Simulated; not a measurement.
Reactions of C₃H₈Te, SMILES `CCC[TeH]`.

Program: an electronic-structure code. Geometries: PBE0-D4/def2-TZVP. ΔE: electronic, gas phase. CCSD(T)/CBS is the MP2 limit (def2-TZVPP, def2-QZVPP) plus CCSD(T) − MP2 in def2-TZVPP, frozen cores. This one scheme is used for every species. Functionals use def2-TZVPP. Elements past krypton have def2 core potentials. For Ge, I, Sb, Te outer-core shells are correlated without core-valence functions, which leaves a few kJ/mol of doubt a bond. Scalar relativity is left out up to krypton. One conformer a species, not always the lowest.

| reaction | CCSD(T)/CBS(def2) (eV) |
| --- | --- |
| `CCC[TeH]` + H₂ → `CC[TeH]` + CH₄ | -0.68 |
| `CCC[TeH]` → `CC(C)[TeH]` | -0.06 |
| `CCC[TeH]` + `[AlH3]` → `[AlH2][CH2]C[TeH]` + CH₄ | -0.41 |
| `CCC[TeH]` + `[NH2][AlH][SiH3]` → `[NH2][AlH][SiH2][TeH]` + propane | ? |
| `CCC[TeH]` + `[AlH2][SH]` → `CCC[S][AlH2]` + H₂Te | 0.22 |
| `CCC[TeH]` + `[GeH3][TeH]` → `C[Te][GeH3]` + `CC[TeH]` | -0.06 |
| `CCC[TeH]` + HI → `[TeH]CI` + ethane | 0.10 |
| `CCC[TeH]` + stibine → `CC[CH2][SbH2]` + H₂Te | ? |
| `CCC[TeH]` + H₂ → H₂Te + propane | -0.52 |
| `CCC[TeH]` + trichlorosilane → `Cl[Si](Cl)(Cl)[TeH]` + propane | ? |

Q: Fill in the missing values. (Estimate.)

A: Computed: `CCC[TeH]` + `[NH2][AlH][SiH3]` → `[NH2][AlH][SiH2][TeH]` + propane: -1.06 eV; `CCC[TeH]` + stibine → `CC[CH2][SbH2]` + H₂Te: -0.10 eV; `CCC[TeH]` + trichlorosilane → `Cl[Si](Cl)(Cl)[TeH]` + propane: -0.92 eV.

Largest T1 diagnostic: 0.014, for `[SbH3]`.

Wall times of runs on species here (2 to 14 atoms): PBE0-D4/def2-TZVPP single point (22 runs), 0.05 to 4.9 s each; PBE0-D4/def2-TZVP relaxation (22 runs), 0.15 to 49 s each; MP2/def2-QZVPP single point (13 runs), 6.5 to 42 s each; CCSD(T)/def2-TZVPP single point (22 runs), 0.1 s to 15 min each. They ran on 2 to 4 threads of various AMD EPYC, Arm Neoverse and Intel Xeon processors (where recorded). Some hosts were shared, so the times are rough. The program was a development build.
